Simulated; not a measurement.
Calculated with an electronic-structure code (gas phase, PBE0-D4/def2-TZVP geometries, no zero-point term in ΔE). CCSD(T)/CBS adds triple-zeta CCSD(T) − MP2 to the extrapolated MP2 energy (def2 sets, frozen cores). This one scheme is used for every species. Functionals use def2-TZVPP. Scalar relativity is left out up to krypton. Each species was taken in one conformer, which may not be the lowest.

Reaction (substitution at a C–Cl bond): `Cl[CH2][ZnH]` + H₂S → `S[CH2][ZnH]` + HCl

| level | ΔE (kcal/mol) |
| --- | --- |
| B97M-V | -3.1 |
| CAM-B3LYP-D4 | -2.5 |
| PBE0 | -3.1 |
| RPA@PBE/def2-TZVPP | -2.6 |

(1) What does CCSD(T)/CBS give? (Estimate.)

Largest T1 diagnostic among the species: 0.014.

Results:

(1) The calculation gave: -3.3 kcal/mol. The listed levels differ from it by 0.2, 0.8, 0.2, 0.7 kcal/mol.

In def2-TZVPP, CCSD(T) changes the Hartree–Fock value by −2.2 kcal/mol (the triples alone add −0.3 kcal/mol) and MP2 by −3.0 kcal/mol. Leaving LDA and LC-ωPBE aside and taking each functional with its dispersion term where it has one, the values, not all of them listed here, spread over 1.1 kcal/mol, from PBE-QIDH to CAM-B3LYP-D4. LDA lies −1.1 kcal/mol from PBE without D4.

Wall times of runs on species here (2 to 7 atoms): CCSD(T)/def2-TZVPP single point (2 runs), 0.25 to 0.3 s each; PBE0-D4/def2-TZVP vibrational analysis (4 runs), 1.5 s to 1.9 min each. They ran on 2 threads of Arm Neoverse V1 or Arm Neoverse V2 (where recorded). Some hosts were shared with other jobs. The program was a development build.
